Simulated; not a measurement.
**Molecular dynamics of Si20H8OF3**

Input:

```yaml
crystal:
  lattice:
    - [7.67918, 0.0, 0.0]
    - [0.0, 7.67918, 0.0]
    - [0.0, 0.0, 19.79802]
  atoms:
    - { symbol: H, position: [0.409392, 0.0, 0.0505101] }
    - { symbol: H, position: [0.090608, 0.0, 0.0505101] }
    - { symbol: H, position: [0.909392, 0.0, 0.0505101] }
    - { symbol: H, position: [0.590608, 0.0, 0.0505101] }
    - { symbol: H, position: [0.409392, 0.5, 0.0505101] }
    - { symbol: H, position: [0.090608, 0.5, 0.0505101] }
    - { symbol: H, position: [0.909392, 0.5, 0.0505101] }
    - { symbol: H, position: [0.590608, 0.5, 0.0505101] }
    - { symbol: Si, position: [0.25, 0.0, 0.0942266] }
    - { symbol: Si, position: [0.75, 0.0, 0.0942266] }
    - { symbol: Si, position: [0.25, 0.5, 0.0942266] }
    - { symbol: Si, position: [0.75, 0.5, 0.0942266] }
    - { symbol: Si, position: [0.24818822, 0.2491647, 0.15896534] }
    - { symbol: Si, position: [0.74591275, 0.25064729, 0.15887427] }
    - { symbol: Si, position: [0.25437056, 0.74992382, 0.16289195] }
    - { symbol: Si, position: [0.75308683, 0.75004201, 0.16402646] }
    - { symbol: Si, position: [-0.00343857, 0.25562844, 0.22333975] }
    - { symbol: Si, position: [0.49690747, 0.24406311, 0.22434695] }
    - { symbol: Si, position: [0.00506162, 0.75680513, 0.23167356] }
    - { symbol: Si, position: [0.50326304, 0.74495851, 0.23322035] }
    - { symbol: Si, position: [-0.0088047, 0.01421669, 0.2961907] }
    - { symbol: Si, position: [0.49123049, 0.00012204, 0.296528] }
    - { symbol: Si, position: [0.02364105, 0.50044851, 0.29351557] }
    - { symbol: Si, position: [0.49802868, 0.48732686, 0.2969714] }
    - { symbol: Si, position: [0.24321713, 0.09384535, 0.35164761], spin: 0.21 }
    - { symbol: Si, position: [0.73761449, 0.07309106, 0.35910874] }
    - { symbol: Si, position: [0.25667674, 0.40437563, 0.35599933] }
    - { symbol: Si, position: [0.70322593, 0.38400018, 0.37267284] }
    - { symbol: F, position: [0.74748045, -0.01756888, 0.43345698] }
    - { symbol: F, position: [0.25259832, 0.47235373, 0.43362829] }
    - { symbol: F, position: [0.65456624, 0.41624362, 0.45072241] }
    - { symbol: O, position: [0.8786575, 0.49756696, 0.35582781] }
magnetization:
  spin_polarized: true
basis:
  ecutwfc: 420.0
kpoints:
  mp_grid: { grid: [1, 1, 1] }
hamiltonian:
  xc: pbe
  pseudopotentials: { kind: paw, paw: { folder: soft_1 } }
scf:
  occupations: { method: fermi_dirac, width: 0.05 }
  lower_state_search: "off"
md:
  timestep: 0.5
  n_steps: 140
  ensemble: nvt_langevin
  temperature: 300.0
  initial_velocities: maxwell_boltzmann
  seed: 935391
  friction: 0.02
  constraints: [{ sites: [0, 1, 2, 3, 4, 5, 6, 7, 8, 9, 10, 11] }]
```

Run as:

```bash
$ dft run input.yaml --threads 2 --pin off --max-ram 5120MiB --backend cpu --events-out ev --progress --plain --runs-dir out
```

It starts from a relaxed structure.

Output, in part (step lines):

```
md step     0: t =     0.00 fs  T =   300.0 K  F+E_penalty+E_count = -15828.75359423 eV  E_kin = 0.775560 eV  (14 SCF iters)
md step     1: t =     0.50 fs  T =   305.1 K  F+E_penalty+E_count = -15828.75180494 eV  E_kin = 0.788674 eV  (8 SCF iters)
md step     2: t =     1.00 fs  T =   310.5 K  F+E_penalty+E_count = -15828.74742007 eV  E_kin = 0.802685 eV  (8 SCF iters)
md step     3: t =     1.50 fs  T =   298.9 K  F+E_penalty+E_count = -15828.74042783 eV  E_kin = 0.772843 eV  (8 SCF iters)
md step     4: t =     2.00 fs  T =   277.3 K  F+E_penalty+E_count = -15828.73110363 eV  E_kin = 0.716798 eV  (8 SCF iters)
md step     5: t =     2.50 fs  T =   277.0 K  F+E_penalty+E_count = -15828.71965671 eV  E_kin = 0.716160 eV  (8 SCF iters)
md step     6: t =     3.00 fs  T =   265.1 K  F+E_penalty+E_count = -15828.70648749 eV  E_kin = 0.685404 eV  (8 SCF iters)
md step     7: t =     3.50 fs  T =   251.7 K  F+E_penalty+E_count = -15828.69188199 eV  E_kin = 0.650677 eV  (8 SCF iters)
[... lines left out ...]
```

The steps, from the saved trajectory:

```tsv
time (fs)	T (K)	potential energy less start (eV)
0.0	300	0.000
2.0	277	0.022
4.0	235	0.077
6.0	196	0.146
8.0	192	0.218
10.0	170	0.291
12.0	160	0.347
14.0	163	0.392
16.0	158	0.430
18.0	150	0.456
20.0	171	0.461
22.0	170	0.454
24.0	181	0.436
26.0	179	0.420
28.0	216	0.398
30.0	213	0.362
32.0	246	0.330
34.0	233	0.318
36.0	213	0.327
38.0	205	0.351
40.0	215	0.382
42.0	204	0.419
44.0	195	0.453
46.0	199	0.480
48.0	214	0.500
50.0	216	0.510
52.0	206	0.518
54.0	172	0.535
56.0	189	0.556
58.0	205	0.584
60.0	250	0.628
62.0	231	0.681
64.0	231	0.721
66.0	248	0.723
68.0	253	0.691
70.0	257	0.651
```

All steps were run. The mean temperature of the second half is 27 % below the set value. A run of 0.07 ps of so small a system gives no equilibrium averages. Limits of this set-up: coarse k mesh, thin slab, slab without dipole correction.

Mean squared displacements from the first frame to the last: H 0.00 Å², Si 0.01 Å², F 0.01 Å², O 0.02 Å².

Last frame:

```xyz
32
Lattice="7.6792 0.0000 0.0000 0.0000 7.6792 0.0000 0.0000 0.0000 19.7980" Properties=species:S:1:pos:R:3
H 3.144 0.000 1.000
H 0.696 0.000 1.000
H 6.983 0.000 1.000
H 4.535 0.000 1.000
H 3.144 3.840 1.000
H 0.696 3.840 1.000
H 6.983 3.840 1.000
H 4.535 3.840 1.000
Si 1.920 0.000 1.865
Si 5.759 0.000 1.865
Si 1.920 3.840 1.865
Si 5.759 3.840 1.865
Si 1.874 1.911 3.218
Si 5.597 1.944 3.097
Si 2.028 5.716 3.183
Si 5.837 5.723 3.331
Si -0.183 2.059 4.367
Si 3.674 1.744 4.438
Si 0.153 5.874 4.532
Si 3.926 5.653 4.562
Si 0.074 0.151 5.819
Si 3.779 -0.105 5.905
Si 0.247 3.869 5.737
Si 3.806 3.680 5.824
Si 1.893 0.719 6.990
Si 5.732 0.518 7.104
Si 1.962 3.062 7.050
Si 5.370 3.000 7.403
F 5.694 -0.177 8.558
F 2.001 3.768 8.505
F 5.086 3.273 8.948
O 6.665 3.869 6.926
```

Time of the run: 21 min on 2 threads of Arm Neoverse V2, on a shared host, peak memory 1.1 GiB.
